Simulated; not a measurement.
Relaxations of different proposals for one formula. CH4Cl2Si2. Multiplicity 1 throughout.

Level of theory: PBE0/def2-TZVP, restricted as run.

```json
[
 {"": "A", "start": "[SiH3]C=[Si](Cl)Cl", "first stationary point": "first-order saddle (Cs; mode on H; against the end: another conformation, H–Si–C–Si torsions 60/180° against 0/120°)", "final structure": "same bonds", "point group": "Cs", "ΔE (kcal/mol)": "6.5"},
 {"": "B", "start": "C=[Si](Cl)[SiH2]Cl", "first stationary point": "minimum", "final structure": "same bonds", "point group": "C1", "ΔE (kcal/mol)": "7.6"},
 {"": "C", "start": "[CH][SiH2][SiH](Cl)Cl", "first stationary point": "minimum", "final structure": "[SiH2]=C[SiH](Cl)Cl", "point group": "Cs", "ΔE (kcal/mol)": "0.0"},
 {"": "D", "start": "[SiH]C([SiH3])(Cl)Cl", "first stationary point": "minimum", "final structure": "formed Cl–Si (bonds: 1 Cl–Si, 2 C–Cl, 2 C–Si, 4 H–Si)", "point group": "C1", "ΔE (kcal/mol)": "84.1"},
 {"": "E", "start": "Cl/[SiH]=C\\[SiH2]Cl", "first stationary point": "minimum", "final structure": "same bonds", "point group": "C1", "ΔE (kcal/mol)": "2.7"},
 {"": "F", "start": "ClC1(Cl)[SiH2][SiH2]1", "first stationary point": "minimum", "final structure": "same bonds", "point group": "C2v", "ΔE (kcal/mol)": "75.6"},
 {"": "G", "start": "Cl[C@@H]1[SiH2][Si@@H]1Cl", "first stationary point": "minimum", "final structure": "same bonds", "point group": "C1", "ΔE (kcal/mol)": "37.2"}
]
```

A symmetric start tends to keep its symmetry and may stop on a saddle point; such points were followed down their imaginary modes. ΔE is the electronic energy of the final structure above the lowest one found. Bonds are judged by distance (1.2 times the sum of covalent radii, 1.32 for bridging hydrogen, 1.5 where pieces are held stiffly; atoms across a flat four-ring of two O, N, S or halogen bridges, and doubly bridged s-block atoms, are not joined). A few starts can't show that the lowest structure is among them. Each isomer stands in the conformation that its start led to.
